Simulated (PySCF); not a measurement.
NMR parameters from quadrupole coupling constants

Si(NCS)4, C₄N₄S₄Si.
Structure used (PBE0-D3(BJ)/def2-SVP), in Å, numbered top down from 1:
```
atom  x, y, z in Å
Si1   -0.009   -0.004    0.002
N2    -0.028   -0.007    1.699
C3    -0.016   -0.010    2.897
S4    -0.003   -0.014    4.463
N5     1.597   -0.002   -0.545
C6     2.730   -0.008   -0.936
S7     4.210   -0.015   -1.447
N8    -0.802    1.382   -0.570
C9    -1.351    2.371   -0.967
S10   -2.069    3.662   -1.487
N11   -0.801   -1.388   -0.576
C12   -1.353   -2.369   -0.986
S13   -2.074   -3.651   -1.524
```

Computed at PBE0/pcSseg-1 (PySCF, non-relativistic):

```csv
atom,environment,nucleus,spin I,Q (b),CQ = χzz (MHz),η
N2,nitrogen bonded to C and Si,14N,1,0.02044,1.482,0.003
S4,sulfur bonded to C,33S,3/2,-0.0678,-28.060,0.001
```

**Question.** PQ = |CQ|√(1 + η²/3), νQ = 3|CQ|/[2I(2I − 1)], ν0 = |g|·7.62259 MHz/T·B with g(14N) = 0.40376, g(33S) = 0.42921: values at 14.1 T?

**Answer.** 
```tsv
atom	PQ (MHz)	νQ (MHz)	ν0 (MHz)	νQ/ν0
N2	1.482	2.223	43.40	0.051
S4	28.06	14.03	46.13	0.304
```

For N2: PQ = 1.482 × 1.0000, νQ = 1.482 × 1.5000, ν0 = 3.0777 MHz/T × 14.1 T.

For S4 νQ isn't small against ν0, so the high-field expansions of solid-state NMR fail there at this field.

The couplings are those of the rigid, isolated species; surroundings and motion change them. With so small a basis the couplings can be 20 % off.

Timing: the PBE0/pcSseg-1 NMR shielding run behind this (13 atoms in its input) needed 35 s on 2 threads of AMD EPYC 9R45, with a peak memory of 2.2 GiB. The host was shared, so the time is rough.
